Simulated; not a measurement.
`[F][Mg-]1[O]C=CC=[O+]1` + CH₃SH → `C[S][Mg][F]` + `O=C/C=C\O` at 700 K and 1 bar (ligand exchange at a Mg–O bond).

Calculated with an electronic-structure code (gas phase, PBE0-D4/def2-TZVP geometries, no zero-point term in ΔE). CBS: MP2 limit from def2 TZ/QZ plus the TZ coupled-cluster correction, frozen cores. This one scheme is used for every species. For Mg outer-core shells are correlated without core-valence functions, which leaves a few kJ/mol of doubt a bond. One conformer a species, not always the lowest.

```csv
species,CCSD(T)/CBS energy (Eh),H − E (kJ/mol),S (J/(mol·K))
`[F][Mg-]1[O]C=CC=[O+]1`,-566.13969,237.0,467.4
CH₃SH,-438.22835,160.2,309.0
`C[S][Mg][F]`,-737.42523,166.7,421.2
`O=C/C=C\O`,-266.88308,235.0,375.8
```

H − E and S are ideal-gas, rigid-rotor, harmonic terms from PBE0-D4/def2-TZVP, for one conformer and one mirror image of each species. 1 Eh = 2625.50 kJ/mol, R = 8.31446 J/(mol·K).

**Question.** By hand: ΔE, ΔH, ΔS and ΔG.

**Answer.** ΔE = (-737.42523) + (-266.88308) − (-566.13969) − (-438.22835) = 0.05973 Eh = 156.8 kJ/mol. Δ(H − E) = 166.7 + 235.0 − 237.0 − 160.2 = 4.5, so ΔH = 161.3 kJ/mol. ΔS = 421.2 + 375.8 − 467.4 − 309.0 = 20.6 J/(mol·K). ΔG = 161.3 − 700 × (20.6)/1000 = 146.9 kJ/mol.

**Question.** By hand: the equilibrium constant, and the temperature at which ΔG would vanish if ΔH and ΔS stayed fixed.

**Answer.** log₁₀ K = −ΔG/(RT ln 10) = -11.0. ΔG = 0 at ΔH/ΔS = 7830 K, far beyond where these terms or the molecules hold.

ΔH outweighs TΔS. A doubt of 5 kJ/mol in ΔE shifts log₁₀ K by 0.4 here. Other conformers and mirror images would add mixing entropy, several J/(mol·K) or more a flexible species. These are equilibria of isolated gas molecules and say nothing of rates. Largest T1 diagnostic: 0.018 (customary marks: 0.02 for closed shells, 0.045 for open ones).

Wall-clock times of runs on species here (6 to 10 atoms): PBE0-D4/def2-TZVP relaxation (4 runs), 2.7 to 33 s each; PBE0-D4/def2-TZVP vibrational analysis (4 runs), 7.5 s to 3.1 min each. They ran on 2 to 4 threads of Arm Neoverse V2 or Intel Xeon 6975P-C (where recorded). Some hosts were shared with other jobs. The program was a development build.
